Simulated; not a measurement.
All-electron atom: Db2+ in [Rn] 5f14 6d1 7s1 7p1 (not the ground configuration).

Calculated with a radial shooting solver on a logarithmic mesh with Libxc functionals: scalar-relativistic Kohn-Sham, TASK exchange with Perdew-Wang LDA correlation, spin-unpolarised, spherical densities, finite nucleus; meta-GGA in the generalised Kohn-Sham scheme; Fermi nuclear charge, rms radius 5.96 fm (estimated from 0.836 A^(1/3) + 0.57 fm).

Energy parts (Ry):
total: -78899.8683
kinetic: 99319.2435
electron-nucleus: -205570.3030
Hartree: 28546.9782
exchange-correlation: -1195.7870

Orbitals (lengths in bohr, moments of r in powers of bohr; r(90%) holds 90 % of the orbital's charge):
| orbital | occ. | eigenvalue (Ry) | r(90%) | <r> | <r^4> |
|---|---|---|---|---|---|
| 1s | 2 | -11895.22 | 0.0208 | 0.01105 | 9.328e-08 |
| 2s | 2 | -2352.746 | 0.0730 | 0.04636 | 0.00001187 |
| 2p | 6 | -1844.367 | 0.0743 | 0.04522 | 0.00001278 |
| 3s | 2 | -621.1266 | 0.177 | 0.1203 | 0.0004190 |
| 3p | 6 | -483.7416 | 0.192 | 0.1279 | 0.0005675 |
| 3d | 10 | -388.2022 | 0.181 | 0.1174 | 0.0004497 |
| 4s | 2 | -172.2548 | 0.368 | 0.2574 | 0.007973 |
| 4p | 6 | -127.5123 | 0.409 | 0.2836 | 0.01208 |
| 4d | 10 | -90.96294 | 0.431 | 0.2928 | 0.01475 |
| 4f | 14 | -55.17610 | 0.429 | 0.2807 | 0.01420 |
| 5s | 2 | -42.79347 | 0.728 | 0.5169 | 0.1246 |
| 5p | 6 | -28.19123 | 0.839 | 0.5911 | 0.2187 |
| 5d | 10 | -15.27417 | 0.980 | 0.6765 | 0.4043 |
| 6s | 2 | -8.07717 | 1.58 | 1.110 | 2.713 |
| 6p | 6 | -4.44960 | 1.99 | 1.385 | 6.921 |
| 5f | 14 | -3.38448 | 1.38 | 0.8906 | 1.672 |
| 7s | 1 | -1.65121 | 4.03 | 2.804 | 111.8 |
| 6d | 1 | -1.52393 | 3.18 | 2.081 | 43.44 |
| 7p | 1 | -1.00725 | 5.02 | 3.550 | 278.9 |

The highest occupied level is 7p at -13.704 eV. The electron density at the nucleus is 2.151e+07 e/bohr^3 (large components only). Summed over all electrons, <r^2> = 68.15 bohr^2, which gives a Langevin (diamagnetic) susceptibility term of -54 x 10^-6 cm^3/mol. The density falls to 0.001 e/bohr^3 at r = 4.62 bohr.

Run time: the calculation behind this took 0.27 s of wall time on one thread (processor not recorded).
